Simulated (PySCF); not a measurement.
Species: C₂H₆B₂F₂.
Bonds: C1–B2, B2–C3, C3–B4, B4–F5, B4–F6. Hydrogens: H7, H8, H9 on C1; H10 on B2; H11, H12 on C3.

Computed with PBE0-D3(BJ)/def2-SVP geometry optimisation, gas phase (PySCF).

(1) What internal coordinates does the optimisation give?

## Answers

(1) 
```tsv
bond	length (Å)
C1–B2	1.560
B2–C3	1.569
C3–B4	1.557
B4–F5, B4–F6	1.322
C1–H7	1.109
C1–H8, C1–H9	1.100
B2–H10	1.214
C3–H11, C3–H12	1.101
```

Bonds in one row agree within 0.01 Å and their mean is given. A selection of angles:
```tsv
angle	degrees
B2–C1–H7	104.9
B2–C1–H8	113.9
B2–C1–H9	114.8
H7–C1–H8	105.6
H7–C1–H9	106.8
H8–C1–H9	110.2
C1–B2–C3	122.2
C1–B2–H10	119.5
C3–B2–H10	118.2
B2–C3–B4	105.9
B2–C3–H11	110.5
B4–C3–H11	107.0
B4–C3–H12	109.1
H11–C3–H12	112.1
C3–B4–F5	121.7
F5–B4–F6	115.9
```

Dihedral angles: C1–B2–C3–B4 -87° (synclinal); B2–C3–B4–F5 85° (synclinal). The mirror-image conformer, all signs reversed, is as good.

B4 (three-coordinate boron) is planar (angles 122.3°, 121.7° and 115.9°, sum 360.0°, 0.01 Å off the plane of its three neighbours). B2 (three-coordinate boron) is planar (angles 122.2°, 119.5° and 118.2°, sum 360.0°, 0.00 Å off the plane of its three neighbours).

Point group: C1 (no symmetry element, even within 0.4 Å). Not checked by PBE0-D3(BJ)/def2-SVP frequencies. One conformer, not necessarily the lowest.

On Arm Neoverse V2, one thread, on a shared host, this took 41 s wall and 0.47 GiB of memory at its peak. These figures are those of the optimisation.
